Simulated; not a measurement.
Q: Species: the polonium ion Po+. Configuration: [Hg] 6p3. Method: scalar-relativistic Kohn-Sham, XLYP, spin-unpolarised, spherical densities, finite nucleus; Fermi nuclear charge, rms radius 5.5628 fm; computed with a radial shooting solver on a logarithmic mesh with Libxc functionals. Some entries of the table are withheld. Estimate them.

orbital,occ.,eigenvalue (eV),<1/r> (bohr^-1),<r> (bohr)
1s,2,-93233.09,105.2,0.01554
2s,2,-16835.67,24.73,0.06539
2p,6,-14368.61,21.54,(1)
3s,2,-4092.379,(2),0.1687
3p,6,-3389.665,8.241,0.1711
3d,10,-2693.072,7.719,0.1551
4s,2,-957.9352,3.958,0.3701
4p,6,-727.6369,3.546,0.3954
4d,10,-467.3059,3.193,0.4143
4f,14,(3),2.814,0.4290
5s,2,-180.1831,1.694,0.8092
5p,6,-114.5593,1.455,(4)
5d,10,(5),1.119,1.173
6s,2,-24.8616,0.6381,(6)
6p,3,-12.8782,0.4799,2.638

A: 
(1) 2p <r> (bohr): 0.05967
(2) 3s <1/r> (bohr^-1): 9.161
(3) 4f eigenvalue (eV): -181.5242
(4) 5p <r> (bohr): 0.9205
(5) 5d eigenvalue (eV): -41.5558
(6) 6s <r> (bohr): 2.016

Time and hardware: the run behind this took 0.21 s on one thread (processor not recorded).
